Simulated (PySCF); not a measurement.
These compounds are isomers of formula C₇H₇FN₂.

A. SMILES C#Cc1cc(F)nn1CC
B. SMILES [H]/N=C/[C@@H](F)c1cccnc1
C. SMILES C#Cc1c(C)nn(C)c1F
D. SMILES C1C(C2=NN=CC(F)=C2)C1
E. SMILES C=Cc1cnnc(C)c1F

Spectrum 1. ¹³C{¹H} NMR (computed): δ 167.4 (C), 155.1 (C), 149.2 (CH), 133.3 (CH), 127.7 (CH2), 125.0 (C), 20.1 (CH3).

Spectrum 2. ¹³C{¹H} NMR (computed): δ 166.3 (C), 153.7 (C), 91.6 (CH), 89.2 (C), 77.1 (C), 36.1 (CH3), 16.2 (CH3).

Spectrum 3. ¹³C{¹H} NMR (computed): δ 171.6 (C), 126.8 (C), 104.0 (CH), 95.5 (CH), 77.2 (C), 48.2 (CH2), 18.9 (CH3).

Spectrum 4. ¹³C{¹H} NMR (computed): δ 172.2 (C), 172.2 (C), 143.3 (CH), 115.8 (CH), 19.9 (CH), 17.0 (CH2).

Spectrum 5. ¹³C{¹H} NMR (computed): δ 180.7 (CH), 154.9 (CH), 154.7 (CH), 138.0 (C), 135.9 (CH), 127.6 (CH), 97.5 (CH).

How the numbers were obtained: structure optimised with GFN2-xTB, shieldings: GIAO PBE0/pcSseg-1, in PySCF (non-relativistic, gas phase, one conformer, one averaged value for each set of equivalent atoms).

Referencing at the same level of theory: ¹³C against TMS. Splittings of carbon signals by F and P are missing where no couplings were computed. Shifts are as computed. Against solution values, carbons near 30 ppm lie about +3 ppm off and those near 130 ppm about +5 ppm. Of 1211 compounds with measured shifts, 218 miss one by over three times the rms of a fit or turn the order of signals round; such compounds aren't used in these exercises.

Which spectrum belongs to which compound?

## Answers

1–E, 2–C, 3–A, 4–D, 5–B.

- Spectrum 1 (E): 7 ¹³C signals; δC 167.4 is an aromatic carbon bearing fluorine; δC 149.2 is an aromatic CH next to a ring nitrogen.
- Spectrum 2 (C): 7 ¹³C signals; δC 166.3 is an aromatic carbon bearing fluorine; δC 91.6 is a terminal alkyne carbon.
- Spectrum 3 (A): 7 ¹³C signals; δC 171.6 is an aromatic carbon bearing fluorine; δC 95.5 is a terminal alkyne carbon.
- Spectrum 4 (D): 6 ¹³C signals; δC 172.2 is an aromatic carbon bearing fluorine; δC 143.3 is an aromatic CH next to a ring nitrogen.
- Spectrum 5 (B): 7 ¹³C signals; δC 154.9 is an aromatic CH next to a ring nitrogen; δC 154.7 is an aromatic CH next to a ring nitrogen.

Run times: 5 timed runs behind this (PBE0/pcSseg-1 NMR shielding; inputs of 17 atoms) took 41 s to 2.2 min of wall time each (median 93 s), on one thread of Arm Neoverse V1 or Intel Xeon at 2.5 GHz (where recorded). Some hosts were shared, so the times are rough.
